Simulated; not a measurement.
Someone proposes this structure and relaxes it. [hydrogen telluride]+ (intended: bonds Te1–H2, Te1–H3), every atom displaced at random, sigma 0.40 A.

```xyz
3

Te    -0.0692     0.6097     0.1856
H     -1.6374    -0.3656    -0.2842
H      1.7066    -0.2441     0.0986
```
Charge +1, spin multiplicity 2.

Calculation: frozen-core CCSD(T)/def2-TZVP with def2 ECPs, unrestricted.

After 6 energy evaluations the energy has fallen by 29.6 kcal/mol and the intended bonds are there. The end point (C2v): minimum.

Final geometry:
Bond lengths (Å): Te1–H2 1.662, Te1–H3 1.662; angles (°): H2–Te1–H3 90.6.

At the end point <S²> of the reference = 0.77. Frozen orbitals beyond the core potentials: 4. Spin–orbit coupling is left out, which matters for heavy atoms. Bonds are judged by distance (1.2 times the sum of covalent radii, 1.32 for bridging hydrogen, 1.5 where pieces are held stiffly; atoms across a flat four-ring of two O, N, S or halogen bridges, and doubly bridged s-block atoms, are not joined).
